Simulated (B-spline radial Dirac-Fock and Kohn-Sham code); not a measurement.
## Np⁷⁺: L2-M23M23 lines in intermediate coupling

System: Np⁷⁺, 1s2 2s2 2p6 3s2 3p6 3d10 4s2 4p6 4d10 4f14 5s2 5p6 5d10 5f1 6s2 6p5.

Input of the calculation (task.json; shells as n, l, electrons):

```json
{"items": [{
  "Z": 93,
  "q": 7,
  "cfg": [[1, 0, 2], [2, 0, 2], [2, 1, 6], [3, 0, 2], [3, 1, 6], [3, 2, 10], [4, 0, 2], [4, 1, 6], [4, 2, 10], [4, 3, 14], [5, 0, 2], [5, 1, 6], [5, 2, 10], [5, 3, 1], [6, 0, 2], [6, 1, 5]],
  "A": 237,
  "rrms": 5.7436,
  "do": ["binding", "quiet", "double"]
}]}
```

Run with: `python xray_run.py task.json out`

Model: multi-electron Dirac-Fock with separately optimised hole states, Breit and Lamb-shift corrections added in first order. Program: a radial atomic solver. The two-hole levels come from diagonalising the Coulomb interaction among the jj configurations; intensities are independent-particle Coulomb rates. Kinetic energies are from the vacuum level. Correlation and solid-state effects are left out. Open outer shells are spectators and are not coupled to the holes.

```csv
kinetic energy (eV),J,leading jj holes (weight),leading LS term (weight)
10634.1,0,M2M2 (1.00),³P0 (0.66)
11577.2,2,M2M3 (1.00),¹D2 (0.68)
11589.7,1,M2M3 (1.00),³P1 (1.00)
12494.9,0,M3M3 (1.00),¹S0 (0.66)
12519.8,2,M3M3 (1.00),³P2 (0.68)
```

The intensity is shared as follows: 11577.2 eV 48.2 %, 10634.1 eV 28.5 %, 11589.7 eV 22.3 %, 12494.9 eV 0.6 %, 12519.8 eV 0.4 %.

The strongest line, by its leading LS label ¹D2, lies at 11577.2 eV. The mean weight of the leading component is 1.00 in jj and 0.73 in LS coupling, so jj labels describe these levels better.
